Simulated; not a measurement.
Relaxation of C₂H₈FNOSi (14 atoms, charge 0, multiplicity 1), to a largest force component of 0.02 eV/Å in at most 50 steps.

Theory: RKS PBE0/6-31G*.

```xyz
14
Properties=species:S:1:pos:R:3
N -1.691 -0.923 0.210
C -0.438 -0.327 -0.166
Si 0.911 -1.458 0.521
O -0.377 1.043 0.273
C 0.426 1.860 -0.487
F 0.019 1.867 -1.765
H -2.413 -0.297 -0.263
H -1.843 -0.673 1.184
H -0.353 -0.349 -1.216
H 0.902 -2.819 -0.043
H 0.822 -1.568 2.038
H 2.291 -0.850 0.243
H 0.295 2.918 -0.111
H -0.439 1.624 1.072
```

Task: Where does it end, and by what steps?

Result: The run ended unconverged. After 49 steps the energy has fallen by 3.839 eV; H13 moved furthest, 1.73 Å. Parted: C2–O4. Joined: Si3–C5.

| step | energy less start (eV) | largest force component (eV/Å) | accepted |
| --- | --- | --- | --- |
| 0 | 0.0000 | 7.046 | yes |
| 2 | -2.0533 | 1.978 | yes |
| 4 | -2.3077 | 0.410 | yes |
| 6 | -2.3564 | 0.279 | yes |
| 8 | -2.3672 | 0.078 | yes |
| 10 | -2.3711 | 0.059 | yes |
| 12 | -2.3733 | 0.118 | yes |
| 14 | -2.3786 | 0.338 | yes |
| 16 | -2.3914 | 0.494 | yes |
| 18 | -2.4408 | 0.197 | yes |
| 20 | -2.4800 | 0.711 | yes |
| 22 | -2.6461 | 1.127 | yes |
| 24 | -2.9472 | 1.492 | yes |
| 26 | -3.1426 | 1.378 | yes |
| 28 | -3.4039 | 0.361 | yes |
| 30 | -3.5195 | 0.567 | yes |
| 32 | -3.6437 | 0.256 | yes |
| 34 | -3.6908 | 0.251 | yes |
| 36 | -3.7074 | 0.147 | yes |
| 38 | -3.7109 | 0.046 | yes |
| 40 | -3.7135 | 0.072 | yes |
| 42 | -3.7164 | 0.187 | yes |
| 44 | -3.7201 | 0.214 | yes |
| 46 | -3.7244 | 0.415 | yes |
| 48 | -3.7786 | 0.897 | yes |
| 49 | -3.8388 | 0.805 | yes |

```xyz
14
Properties=species:S:1:pos:R:3
N -1.969 -1.261 0.365
C -1.083 -0.712 -0.386
Si 0.937 -0.584 0.311
O -0.324 1.818 0.493
C 0.754 1.265 -0.210
F 0.556 1.430 -1.588
H -2.951 -1.390 0.143
H -1.652 -1.578 1.287
H -1.477 -0.365 -1.344
H 1.277 -1.568 -0.773
H 0.292 -1.165 1.572
H 2.341 -0.465 0.938
H 1.642 1.845 0.049
H -0.233 2.779 0.633
```

Run time: 2.7 min on 2 threads of Arm Neoverse V2, with other jobs on the host, peak memory 0.27 GiB.
